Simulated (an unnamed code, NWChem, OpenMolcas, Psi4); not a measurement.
Worked example: BrF + C3H4F2 → HBr + C3H3F3

Gas-phase species: BrF (bromine fluoride), singlet; C3H4F2 `C/C(F)=C/F`, singlet; HBr (hydrogen bromide), singlet; C3H3F3 `F/C=C(/F)CF`, singlet. The partners trade F for H: Br–F and C–H bonds give way to Br–H and C–F.

Shapes, held fixed at every level: PBE0-D4/def2-TZVP. Flexible molecules stand in one conformer, not always the lowest. Programs: unnamed code, NWChem 7.3.0, OpenMolcas 26.06, Psi4 1.11. A level may come from different programs for different species; with the same settings they agree closely. Electronic energies: no zero-point or thermal term.

At CCSD(T)/def2-TZVPP; 1 Eh = 2625.50 kJ/mol:

| species | energy (Eh) |
| --- | --- |
| BrF | -2672.378628 |
| C3H4F2 | -315.952631 |
| HBr | -2573.308574 |
| C3H3F3 | -415.078895 |

Work out ΔE of the reaction at this level.


1. Products less reactants: (-2573.308574) + (-415.078895) − [(-2672.378628) + (-315.952631)] = -0.056210 Eh = -147.6 kJ/mol.

Other levels give -164.1 (HF/def2-TZVPP) to -139.2 kJ/mol (B3LYP/6-31G* (spherical functions)). No measured value is set beside it here. Relativity is left out for Br. Outer-core shells of Br are correlated, in sets that cover them unevenly. CCSD(T)/def2-TZVPP lies outside the range of the other correlated levels here, so it shouldn't be taken on trust.
